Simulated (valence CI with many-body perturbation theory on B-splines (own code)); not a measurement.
**Bk¹⁶⁺: calculated level list**

Calculated by valence CI with perturbative core correlation (CI+MBPT): three valence electrons over a frozen Dirac-Fock core [Xe] 4f14 5d10, radial functions for each j: 7 s, 7 p, 7 d, 7 f, 4 g, 2 h, with the one-electron correlation potential Σ1, the two-electron term Σ2, the three-electron term Σ3, Breit, model QED; selected CI, second order for the rest, scaled by the run's own slope (own B-spline code, finite nucleus).

No measured levels were compared; by estimate terms of the open shell hold to a few per cent of their energy, and close levels can change places; configurations with another count of f electrons can be misplaced by thousands of cm⁻¹. The lowest computed level is not the ground level that NIST lists (2F°5/2, for many ions itself from theory).

Levels 181 to 201 of 201, with energies above the lowest level, (6s^2 6p1/2) J=1/2. "Leading %" is the weight of the configuration and term that name the level; weights of strongly mixed levels are sums over their largest components and can fall short. In the jj column 3d3/2^4 stands for four electrons in 3d with j = 3/2. Lifetimes count E1, E2, E3, M1 and M2 decay at the calculated energies, and are blank where another channel may lead or the interval is too uncertain; long ones can be off by a factor of two.

```tsv
No.	Configuration	Term	J	E (cm⁻¹)	Leading %	Lifetime	g	Leading jj
181	5f2 6p	2H°	11/2	710530	46	27.1 ps	1.054	5f7/2^2 6p3/2 (48 %)
182	5f2 6p	2G°	9/2	710730	49	29.9 ps	1.098	5f5/2 5f7/2 6p3/2 (51 %)
183	5f2 6p	2D°	5/2	710770	44	24.8 ps	1.178	5f5/2 5f7/2 6p3/2 (67 %)
184	5f2 6p	2K°	15/2	713890	93	24.1 ps	1.074	5f5/2 5f7/2 6p3/2 (64 %)
185	5f2 6p	2D°	3/2	716080	49	29.7 ps	0.961	5f5/2 5f7/2 6p3/2 (40 %)
186	5f2 6p	2F°	7/2	719000	46	25.0 ps	1.240	5f7/2^2 6p3/2 (91 %)
187	5f2 6p	2H°	9/2	724040	74	26.8 ps	0.958	5f7/2^2 6p3/2 (52 %)
188	5f2 6p	2P°	1/2	726130	81	26.9 ps	0.662	5f5/2 5f7/2 6p3/2 (69 %)
189	5f2 6p	2D°	5/2	728170	54	28.1 ps	1.265	5f7/2^2 6p3/2 (84 %)
190	5f2 6p	2P°	3/2	731070	52	26.8 ps	1.254	5f7/2^2 6p3/2 (64 %)
191	5f2 6p	2P°	3/2	758700	41	18.3 ps	0.909	6s 6p1/2 6d3/2 (50 %)
192	5f2 6p	2P°	3/2	760350	42	17.4 ps	0.944	6s 6p1/2 6d3/2 (46 %)
193	5f 6s 6d	4H°	7/2	772530	82	7.20 ps	0.711	5f5/2 6s 6d3/2 (99 %)
194	5f 6s 6d	4G°	5/2	773220	52	5.84 ps	0.780	5f5/2 6s 6d3/2 (70 %)
195	5f 6s 6d	4F°	3/2	773610	69	6.05 ps	0.563	5f5/2 6s 6d3/2 (92 %)
196	6s 6p 6d	4F°	5/2	774760	35	14.3 ps	0.978	6s 6p1/2 6d3/2 (66 %)
197	5f 6s 6d	4D°	1/2	777960	38	8.18 ps	0.346	5f5/2 6s 6d3/2 (53 %)
198	5f 6s 6d	4F°	5/2	779410	38	5.34 ps	1.011	5f5/2 6s 6d3/2 (83 %)
199	5f 6s 6d	4H°	9/2	780000	55	7.14 ps	1.011	5f5/2 6s 6d3/2 (83 %)
200	5f 6s 6d	4G°	7/2	780370	58	5.23 ps	1.028	5f5/2 6s 6d3/2 (77 %)
201	5f 6s 6d	4D°	3/2	780870	20	8.65 ps	1.226	5f5/2 6s 6d3/2 (52 %)
```

Where two levels of one J and parity lie close, their mixing, g and order are uncertain.

Cost: the run behind this took 2.3 min on one thread of Intel Xeon at 2.3 GHz. The host was shared with other jobs.
